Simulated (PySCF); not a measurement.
Input of a run (PBE0-D3(BJ)/def2-SVP geometry optimisation, gas phase, def2 core potentials past Kr (PySCF 2.14.0)), started from GFN2-xTB:
```
{"job": {"xc": "PBE0", "basis": "def2-SVP", "d3": "d3bj", "grid": 1, "maxiter": 40, "shake": 0.03, "kind": "geom"}, "charge": 0, "multiplicity": 1}
Sn     0.062980    -0.090610     0.062400
C     -0.018990    -0.043050     2.252140
H      0.170500    -1.029220     2.601950
H     -0.877370     0.265490     2.625180
H      0.728320     0.644300     2.612800
C      2.104880    -0.043300    -0.660680
C      2.919160    -1.278790    -0.181600
H      2.648270     0.865670    -0.312980
H      2.107980    -0.002340    -1.683210
H      3.905290    -1.239210    -0.524680
H      2.899680    -1.323690     0.929460
H      2.452170    -2.187920    -0.524020
C     -1.100550     1.872710    -0.678770
C     -0.366210     3.128370    -0.210620
H     -2.042540     1.796970    -0.251970
H     -1.093080     1.840570    -1.712190
H     -0.863970     4.018470    -0.601190
H     -0.277040     3.208350     0.868040
H      0.683550     3.142850    -0.632650
C     -1.168260    -1.792240    -0.663380
C     -2.626160    -1.788470    -0.396870
H     -0.609330    -2.746110    -0.245760
H     -0.919830    -1.859540    -1.817600
H     -3.064700    -2.689940    -0.755770
H     -2.703170    -1.765320     0.713680
H     -3.092990    -0.898070    -0.841760
```

Output (energies in Eh, forces in Eh/bohr):
```
step   0  E = -491.29282731  max force = 0.095884
step   1  E = -491.34017053  max force = 0.020886
step   2  E = -491.34345039  max force = 0.005669
step   3  E = -491.34403512  max force = 0.003504
step   4  E = -491.34419081  max force = 0.000928
step   5  E = -491.34422527  max force = 0.000328
step   6  E = -491.34425572  max force = 0.000655
step   7  E = -491.34427872  max force = 0.000674
step   8  E = -491.34429737  max force = 0.000371
step   9  E = -491.34431984  max force = 0.000337
step  10  E = -491.34435473  max force = 0.000768
step  11  E = -491.34440464  max force = 0.001144
step  12  E = -491.34445042  max force = 0.001007
step  13  E = -491.34447645  max force = 0.000399
step  14  E = -491.34448509  max force = 0.000190
optimisation converged
```

Task: Summarise the run.

Result: The energy falls by 135.6 kJ/mol over 15 energy and gradient evaluations, the largest force component goes from 0.0959 to 1.9e-04 Eh/bohr, and the atoms move by 0.209 Å rms after alignment. The bond that changes most is Sn1–C13 (ends: tin bonded to 4 C; carbon bonded to C, Sn and 2 H), which shortens by 0.230 Å. Bonds longer at the end by more than 0.005 Å: 12 of 25; shorter: 10. Among the angles that change most is H15–C13–H16, from 114.6° to 106.3°. Among the dihedrals that turn most is C6–Sn1–C2–H4, from 159° to -179°. The energy never rose by more than 1e-6 Eh on the way. The first step brought 92 % of the lowering.

Task: What are the final bond lengths?

Result: Sn1–C2 2.161 Å, Sn1–C6 2.169 Å, Sn1–C13 2.170 Å, Sn1–C20 2.169 Å, C2–H3 1.100 Å, C2–H4 1.100 Å, C2–H5 1.100 Å, C6–C7 1.523 Å, C6–H8 1.103 Å, C6–H9 1.102 Å, C7–H10 1.103 Å, C7–H11 1.102 Å, C7–H12 1.102 Å, C13–C14 1.523 Å, C13–H15 1.102 Å, C13–H16 1.102 Å, C14–H17 1.103 Å, C14–H18 1.102 Å, C14–H19 1.102 Å, C20–C21 1.523 Å, C20–H22 1.102 Å, C20–H23 1.102 Å, C21–H24 1.103 Å, C21–H25 1.102 Å, C21–H26 1.102 Å. Numbering counts from 1 in the input's order; the species is SnMeEt3 (`C[CH2][Sn]([CH3])([CH2]C)[CH2]C`).

The run used 214 basis functions and 93 SCF cycles in all. Time: 18 min wall; peak memory 1.1 GiB. Hardware: one thread, Intel Xeon at 2.50 GHz (x86_64), shared host with 64 logical CPUs at a one-minute load of 58.

Whether it is a minimum is left open (no frequencies). One conformer, not necessarily the lowest.
